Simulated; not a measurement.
Species: Bi IV. Configuration: [Xe] 4f14 5d10 6s1.5 6p0.5 (fractional occupations, a model configuration). Calculated with a radial shooting solver on a logarithmic mesh with Libxc functionals: scalar-relativistic Kohn-Sham, LDA (Slater exchange, Perdew-Wang correlation), spin-polarised, spherical densities, point nucleus; open shells are filled with parallel spins first (spin-orbit coupling, left out, can overturn this in heavy ions).

Unscreened Slater integrals over Kohn-Sham orbitals (eV). They are taken over the spin-up orbitals.

\begin{tabular}{lr}
integral & value \\ \hline
F0(6p,6p) & 10.012 \\
F2(6p,6p) & 5.5290 \\
F0(6p,6s) & 10.896 \\
G1(6p,6s) & 6.8798 \\
F0(6p,5d) & 12.142 \\
F2(6p,5d) & 4.0904 \\
G1(6p,5d) & 1.5888 \\
G3(6p,5d) & 1.3821 \\
F0(6p,5p) & 12.517 \\
F2(6p,5p) & 3.1899 \\
G0(6p,5p) & 0.56757 \\
G2(6p,5p) & 0.77204 \\
F0(6s,6s) & 12.215 \\
F0(6s,5d) & 14.322 \\
G2(6s,5d) & 3.0488 \\
F0(6s,5p) & 14.929 \\
G1(6s,5p) & 1.2244 \\
F0(5d,5d) & 20.123 \\
F2(5d,5d) & 10.552 \\
F4(5d,5d) & 7.0649 \\
F0(5d,5p) & 22.397 \\
F2(5d,5p) & 11.362 \\
G1(5d,5p) & 13.891 \\
G3(5d,5p) & 8.6575 \\
F0(5p,5p) & 25.829 \\
F2(5p,5p) & 13.924 \\
\end{tabular}

Derived for the open shells (J is the average intra-shell exchange parameter used in DFT+U). 6p: J = F2/5 = 1.106 eV.

Time and hardware: the calculation behind this took 0.31 s on one thread (processor not recorded).
